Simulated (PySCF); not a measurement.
An unknown is described by computed data only.

Formula: C5H10O4.

| Item | Value |
| --- | --- |
| Dipole | 2.79 D [PBE0/pcSseg-1] |
| NMR, other nuclei | isotropic shieldings of nuclei other than C and H, by class: 203 (2 O), 230 (1 O), 237 (1 O) ppm [GIAO PBE0/pcSseg-1] |
| Rotational structure | rotational constants A, B, C: 4.595, 0.920, 0.804 GHz [GFN2-xTB] |
| 13C NMR | chemical shifts (computed TMS as zero) by class: 117.7 (1 C), 94.4 (2 C), 66.0 (1 C), 17.0 (1 C) ppm [GIAO PBE0/pcSseg-1] |
| 1H NMR | chemical shifts (computed TMS as zero) by class: 5.42 (2 H), 5.39 (1 H), 5.20 (2 H), 3.80 (2 H), 1.36 (3 H) ppm [GIAO PBE0/pcSseg-1] |

The electronic properties come from PySCF, for the isolated species, density fitting. Levels stand in brackets. One conformer (not necessarily the lowest) at the GFN2-xTB geometry, without solvent, vibrations or thermal averaging. Each NMR value is the plain mean over a class of atoms that symmetry, rotation or inversion makes alike.

Q: Give a SMILES that accounts for the data.

A: Numbering: `[CH3:1][CH2:2][O:3][CH:4]1[O:5][CH2:6][O:7][CH2:8][O:9]1`. Its formula, C5H10O4, gives 1 degree of unsaturation: 1 ring and 0 π bonds in the structure found. 5 carbons fall into 4 classes; from least to most shielded: sp3 carbon bearing three or more oxygens [C4] (117.7 ppm), sp3 carbon bearing two oxygens [C6/C8] (94.4 ppm, 2 C), chain sp3 carbon bound to oxygen [C2] (66.0 ppm), methyl carbon [C1] (17.0 ppm). Hydrogen classes from least to most shielded: 2 H on 2 like atoms (sp3 carbon bearing two oxygens), C6/C8 (5.42 ppm), 1 H on an sp3 carbon bearing three or more oxygens, C4 (5.39 ppm), 2 H on 2 like atoms (sp3 carbon bearing two oxygens), C6/C8 (5.20 ppm), 2 H on an sp3 carbon bound to oxygen, C2 (3.80 ppm, a mean of values up to 0.7 ppm apart in this geometry), 3 H on a methyl carbon, C1 (1.36 ppm, a mean of values up to 0.5 ppm apart in this geometry). The other shieldings belong to: 203 ppm, cyclic ether oxygen [O5/O9]; 230 ppm, ether oxygen [O3]; 237 ppm, cyclic ether oxygen [O7]. The optimised geometry has point group C1 and is an asymmetric top. Structure: `O1C(OCC)OCOC1`. Computed isomers that give other values at the same levels: `CO[C@@H](C)OCC(=O)O` (13C chemical shifts (computed TMS as zero) by class: 177.8 (1 C), 110.7 (1 C), 71.2 (1 C), 56.6 (1 C), 25.5 (1 C) ppm). The assignments are read from this structure; whether some other isomer fits the data as well wasn't checked.

Timing: of two timed runs behind this (PBE0/pcSseg-1 NMR shielding; inputs of 19 atoms), the shorter took 27 s of wall time and the longer 75 s, on one thread of Arm Neoverse N1 (where recorded). Some hosts were shared with other jobs.
